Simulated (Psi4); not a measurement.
The Psi4 input:
```
memory 2 GB

molecule {
0 2
  C     1.27499250    0.32026291    0.11860552
  C     0.09909120   -0.44892982   -0.32203934
  C    -1.21725335    0.12393363    0.18964896
  H     2.26186932   -0.00412506   -0.14802969
  H     1.16405867    1.21680284    0.69438845
  H     0.07318936   -0.49337678   -1.42240357
  H     0.19578041   -1.49564754    0.00374116
  H    -1.22933319    0.13231363    1.27716309
  H    -2.05755413   -0.47201421   -0.15948972
  H    -1.42803602    1.75675485   -0.37404624
}

set basis def2-svp
set reference uks

energy('blyp')
print_variables()
```

Problem. What dipole moment does BLYP/def2-SVP in Psi4 give?

Solution. 1.00 D

Problem. Give the total energy at the level BLYP/def2-SVP.

Solution. -118.2132 Eh

Problem. What <S^2> does BLYP/def2-SVP give?

Solution. 0.753

Problem. What number of basis functions does BLYP/def2-SVP give?

Solution. 77

Problem. Predict the nuclear repulsion energy from BLYP/def2-SVP.

Solution. 74.6999 Eh

These values belong to the state on which the SCF converged, which isn't shown to be the lowest.
